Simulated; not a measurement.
Values are calculated unless marked as measured or tabulated.
Th21+, 69 electrons, occupied as [Xe] 4f13 6s2 (not the ground configuration).

Level of theory: scalar-relativistic Kohn-Sham, r2SCAN, spin-polarised, spherical densities, finite nucleus; open shells are filled with parallel spins first (spin-orbit coupling, left out, can overturn this in heavy ions); meta-GGA in the generalised Kohn-Sham scheme; Fermi nuclear charge, rms radius 5.7848 fm (a radial shooting solver on a logarithmic mesh with Libxc functionals).

Energy parts (Ry):
part                        energy
total                  -52518.6185
kinetic                 61219.6993
electron-nucleus      -129879.3048
Hartree                 17007.0910
exchange-correlation     -866.1040

Orbitals (lengths in bohr, moments of r in powers of bohr; r(max) is where P^2 peaks):
orbital,occ.,eigenvalue (Ry),<r>,r(max)
1s up,1,-8125.516,0.01410,0.008451
1s down,1,-8125.516,0.01410,0.008451
2s up,1,-1540.417,0.05922,0.04994
2s down,1,-1540.415,0.05922,0.04994
2p up,3,-1295.906,0.05486,0.04242
2p down,3,-1295.904,0.05486,0.04242
3s up,1,-415.1097,0.1525,0.1411
3s down,1,-414.9960,0.1525,0.1410
3p up,3,-346.5422,0.1563,0.1432
3p down,3,-346.4230,0.1562,0.1432
3d up,5,-284.8279,0.1421,0.1171
3d down,5,-284.7373,0.1420,0.1171
4s up,1,-131.7615,0.3297,0.3139
4s down,1,-131.5991,0.3297,0.3139
4p up,3,-109.0581,0.3529,0.3337
4p down,3,-108.9064,0.3530,0.3337
4d up,5,-85.42814,0.3649,0.3363
4d down,5,-85.27757,0.3651,0.3364
4f up,7,-60.31902,0.3586,0.2924
4f down,6,-60.15028,0.3590,0.2926
5s up,1,-53.68621,0.6584,0.6390
5s down,1,-53.63627,0.6590,0.6395
5p up,3,-45.93331,0.7187,0.6966
5p down,3,-45.89692,0.7193,0.6971
5d up,0,-37.24103,0.7898,0.7599
5d down,0,-37.21083,0.7905,0.7605
6s up,1,-28.71489,1.154,1.169
6s down,1,-28.69384,1.155,1.170
6p up,0,-25.41517,1.245,1.271
6p down,0,-25.39865,1.246,1.272

The highest occupied level is 6s down at -390.40 eV. The configuration is held as typed, so some empty levels lie below it. The electron density at the nucleus is 5.731e+06 e/bohr^3 (large components only). The spin density at the nucleus is 11.74 e/bohr^3 (1s 0.03, 2s -2.10, 3s -36.38, 4s 23.01, 5s 21.96, 6s 5.22). Spin moment in Bohr magnetons: 1. The density falls to 0.001 e/bohr^3 at r = 2.12 bohr. Summed over all electrons, <r^2> = 12.44 bohr^2, which gives a Langevin (diamagnetic) susceptibility term of -9.86 x 10^-6 cm^3/mol.

The calculation behind this took 0.33 s (wall time) on one thread of Arm Neoverse N1. The host was shared with other jobs.
